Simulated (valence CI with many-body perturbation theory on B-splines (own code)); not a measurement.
**Rf: electric-dipole lines**

Computed by configuration interaction combined with many-body perturbation theory (CI+MBPT): four valence electrons over a frozen Dirac-Fock core [Rn] 5f14, a basis of 7 s, 7 p, 8 d, 6 f, 4 g, 1 h functions for each j, with the one-electron correlation potential Σ1, the two-electron term Σ2, the three-electron term Σ3, Breit, model QED; selected CI, second order for the rest, scaled by the run's own slope (own B-spline code, finite nucleus).

With an open or low-lying d shell, typical errors are a few hundred cm⁻¹, and configurations can be misplaced against each other by 1,000 to 3,000. Among the levels kept, up to 440 cm⁻¹ of a level comes from second order outside the variational space, and about a tenth of that is noise between levels of different J, which matters for small intervals.

Lines 151 to 200 of 496 in falling wavelength, among levels below 5.302 eV, chosen from the strongest by gf and those to the six lowest levels. Wavelengths and rates use the calculated energies, so an error of 400 cm⁻¹ moves a line at 966.5 nm by 3.9 % and its rate by three times that or more. Electric multipoles are in the length gauge, E1 and E2 with the static RPA response of the core. Weak lines are less certain than strong ones. Lines between different terms over intervals too small for the method are left out, as are lines whose strength nearly cancels. Where a level lies close to another of its J and parity, the split of strength between their lines is uncertain. The highest levels of a list are the least certain.

Names give the largest LS component (configuration and term), which can be under half, so a name can repeat, a term be missing and a line seem to break the LS rules; names also repeat where a configuration has a term twice. Letters in brackets count levels of one name in rising energy.

| λ vac (nm) | Upper | Lower | A (s⁻¹) | S (a.u.) with core polarisation | S without |
| --- | --- | --- | --- | --- | --- |
| 966.5 | 6d 7s2 8s 3D_3 [b] | 6d2 7s 7p 5G°_4 | 4.00e+05 | 1.25e+00 | 1.26e+00 |
| 962.7 | 6d 7s2 7d 3F_3 | 6d2 7s 7p 5F°_2 | 9.14e+05 | 2.82e+00 | 2.84e+00 |
| 961.1 | 6d 7s 7p2 5F_1 | 6d2 7s 7p 5F°_1 | 3.47e+06 | 4.56e+00 | 5.72e+00 |
| 960.4 | 6d3 7s 3F_3 [b] | 6d2 7s 7p 5F°_3 [a] | 3.95e+05 | 1.21e+00 | 1.41e+00 |
| 960.0 | 6d2 7s 7p 5G°_6 | 6d3 7s 5F_5 | 4.99e+05 | 2.83e+00 | 3.14e+00 |
| 958.6 | 6d2 7s2 1S_0 | 6d 7s2 7p 3D°_1 | 3.10e+06 | 1.35e+00 | 1.76e+00 |
| 956.2 | 6d3 7s 5P_1 | 6d 7s2 7p 3P°_1 | 7.92e+05 | 1.03e+00 | 1.11e+00 |
| 952.1 | 6d2 7s 7p 3G°_3 [b] | 6d3 7s 5P_2 [a] | 1.10e+06 | 3.29e+00 | 3.41e+00 |
| 949.5 | 6d2 7s 7p 5F°_3 [b] | 6d3 7s 5F_2 | 3.76e+05 | 1.11e+00 | 1.25e+00 |
| 946.2 | 6d 7s2 7p 3D°_3 | 6d2 7s2 3F_4 | 4.60e+06 | 1.35e+01 | 1.50e+01 |
| 944.6 | 6d 7s2 7p 3D°_2 | 6d2 7s2 3F_3 | 3.09e+06 | 6.42e+00 | 7.20e+00 |
| 943.4 | 6d3 7s 3F_2 [a] | 6d 7s2 7p 1F°_3 | 1.43e+06 | 2.97e+00 | 2.83e+00 |
| 943.0 | 6d3 7s 3P_2 [a] | 6d2 7s 7p 5F°_2 | 1.73e+06 | 3.57e+00 | 4.37e+00 |
| 938.4 | 6d3 7s 3P_2 [a] | 6d 7s2 7p 1P°_1 | 4.47e+05 | 9.12e-01 | 9.54e-01 |
| 937.4 | 6d2 7s 7p 3D°_1 [b] | 6d 7s2 8s 3D_1 | 1.13e+06 | 1.37e+00 | 1.30e+00 |
| 926.7 | 6d 7s2 7d 3D_2 | 6d2 7s 7p 5F°_2 | 2.77e+06 | 5.43e+00 | 5.95e+00 |
| 922.2 | 6d 7s2 7d 3D_2 | 6d 7s2 7p 1P°_1 | 1.44e+06 | 2.79e+00 | 2.84e+00 |
| 913.7 | 6d 7s2 7d 3S_1 | 6d 7s2 7p 1P°_1 | 8.48e+05 | 9.57e-01 | 1.02e+00 |
| 909.7 | 6d 7s2 7d 1P_1 | 6d2 7s 7p 5F°_1 | 1.75e+06 | 1.95e+00 | 2.21e+00 |
| 903.3 | 6d 7s2 8s 3D_2 | 6d 7s2 7p 3D°_3 | 1.07e+07 | 1.95e+01 | 1.91e+01 |
| 901.6 | 6d 6f 7s2 3G°_4 | 6d3 7s 3G_3 | 2.63e+05 | 8.57e-01 | 8.70e-01 |
| 898.4 | 6d2 7s 7p 5D°_1 [a] | 6d3 7s 5F_1 | 1.96e+06 | 2.11e+00 | 2.54e+00 |
| 892.6 | 6d 7s2 8p 3D°_3 | 6d3 7s 5P_3 | 6.24e+05 | 1.53e+00 | 1.54e+00 |
| 885.7 | 6d2 7s 7p 3H°_4 | 6d3 7s 5F_4 | 3.87e+05 | 1.20e+00 | 1.29e+00 |
| 883.9 | 6d 7s2 7p 1F°_3 | 6d2 7s2 1G_4 | 8.17e+06 | 1.95e+01 | 2.13e+01 |
| 880.9 | 6d 7s2 8p 3F°_3 | 6d3 7s 5F_4 | 3.73e+05 | 8.81e-01 | 9.71e-01 |
| 876.8 | 6d 7s2 8s 3D_1 | 6d 7s2 7p 3P°_0 | 3.33e+06 | 3.32e+00 | 3.26e+00 |
| 870.2 | 6d 7s2 8s 1D_2 | 6d 7s2 7p 1F°_3 | 7.80e+06 | 1.27e+01 | 1.25e+01 |
| 869.3 | 6d 7s2 7p 3D°_3 | 6d2 7s2 3P_2 [a] | 7.20e+05 | 1.63e+00 | 1.77e+00 |
| 859.4 | 6d3 7s 3F_2 [b] | 6d2 7s 7p 5F°_2 | 1.33e+06 | 2.08e+00 | 2.86e+00 |
| 857.8 | 6d 7s2 7d 3F_2 | 6d2 7s 7p 5F°_1 | 2.50e+06 | 3.90e+00 | 4.06e+00 |
| 851.9 | 6d 7s2 7p 1F°_3 | 6d2 7s2 3P_2 [b] | 1.40e+06 | 2.99e+00 | 3.20e+00 |
| 849.6 | 6d2 7s 7p 5D°_1 [b] | 6d3 7s 5F_2 | 2.73e+06 | 2.48e+00 | 2.70e+00 |
| 847.9 | 6d 7s2 8s 3D_1 | 6d 7s2 7p 3P°_1 | 7.77e+06 | 7.01e+00 | 6.91e+00 |
| 847.6 | 6d2 7s 7p 5P°_3 | 6d3 7s 5P_3 | 2.81e+06 | 5.92e+00 | 6.58e+00 |
| 843.6 | 6d 7s2 7p 3P°_2 [a] | 6d2 7s2 3F_2 | 5.79e+04 | 8.59e-02 | 1.04e-01 |
| 842.7 | 6d2 7s 7p 5D°_2 [a] | 6d3 7s 5F_2 | 5.25e+05 | 7.75e-01 | 9.29e-01 |
| 837.8 | 6d 7s2 8p 3F°_2 | 6d3 7s 5F_3 | 5.95e+05 | 8.64e-01 | 1.01e+00 |
| 832.8 | 6d 7s2 7p 3F°_3 | 6d2 7s2 3F_2 | 1.12e+04 | 2.24e-02 | 2.26e-02 |
| 829.3 | 6d 7s2 8s 3D_3 [b] | 6d 7s2 7p 1F°_3 | 2.59e+06 | 5.10e+00 | 5.18e+00 |
| 816.9 | 6d 7s2 7d 3S_1 | 6d2 7s 7p 5F°_1 | 1.51e+06 | 1.22e+00 | 1.44e+00 |
| 811.1 | 6d 7s2 8s 3D_2 | 6d 7s2 7p 3P°_1 | 2.47e+06 | 3.25e+00 | 3.16e+00 |
| 807.9 | 6d2 7s 7p 5S°_2 [a] | 6d3 7s 5F_3 | 1.63e+06 | 2.12e+00 | 2.50e+00 |
| 805.1 | 6d2 7s 7p 5D°_3 | 6d3 7s 5F_3 | 6.05e+05 | 1.09e+00 | 1.34e+00 |
| 797.9 | 6d 7s2 7d 3G_3 | 6d 7s2 7p 1F°_3 | 1.23e+06 | 2.17e+00 | 2.16e+00 |
| 795.9 | 6d2 7s 7p 5G°_2 | 6d2 7s2 3P_2 [a] | 2.58e+05 | 3.21e-01 | 3.62e-01 |
| 795.3 | 6d 7s2 7p 3P°_1 | 6d2 7s2 3P_0 | 6.24e+05 | 4.65e-01 | 5.00e-01 |
| 793.6 | 6d2 7s 7p 3F°_4 | 6d3 7s 5F_5 | 4.72e+06 | 1.05e+01 | 1.19e+01 |
| 792.3 | 6d3 7s 3D_1 | 6d2 7s 7p 5G°_2 | 1.57e+06 | 1.15e+00 | 1.25e+00 |
| 775.2 | 6d2 7s 7p 5F°_5 | 6d3 7s 5F_5 | 1.72e+06 | 4.35e+00 | 4.82e+00 |

Cost: the calculation behind this took 17 min on one thread of Intel Xeon at 2.3 GHz. The host was shared, so the time is rough.
